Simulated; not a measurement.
Question: The table gives one normalised radial function P(r) = r R(r) of Pu35+ in [Kr] 4d10 4f13 (r in bohr). Method: scalar-relativistic Kohn-Sham, LB94 model potential, spin-polarised, spherical densities, finite nucleus; open shells are filled with parallel spins first (spin-orbit coupling, left out, can overturn this in heavy ions); Fermi nuclear charge, rms radius 5.8948 fm; computed with a radial shooting solver on a logarithmic mesh with Libxc functionals.

r	P
0.001585	0.0000
0.002015	0.0000
0.002582	0.0000
0.003283	0.0000
0.004173	0.0000
0.005305	0.0000
0.006798	0.0001
0.008642	0.0003
0.01099	0.0006
0.01397	0.0015
0.0179	0.0037
0.02275	0.0084
0.02892	0.0187
0.03677	0.0404
0.04712	0.0861
0.0599	0.1707
0.07614	0.3191
0.0968	0.5560
0.124	0.9030
0.1577	1.3023
0.2005	1.6641
0.2548	1.8507
0.3266	1.7502
0.4151	1.3746
0.5278	0.8592
0.6709	0.3992
0.8597	0.1200
1.093	0.0224

Which n and l does it have? It may be an empty orbital.

Answer: n = 4, l = 3: the number of nodes gives n - l - 1 = 0, the rise at small r (about r^(l+1), flatter next to the nucleus through relativity) gives l, and the extent must fit the shell. The curve is that of 4f down; the table hardly tells the two spins apart. 4f down: eigenvalue -1501.9 eV, 0 radial nodes, <r> = 0.322 bohr, 90 % of the charge inside 0.492 bohr.

The run behind this took 0.45 s (wall time) on one thread (processor not recorded).
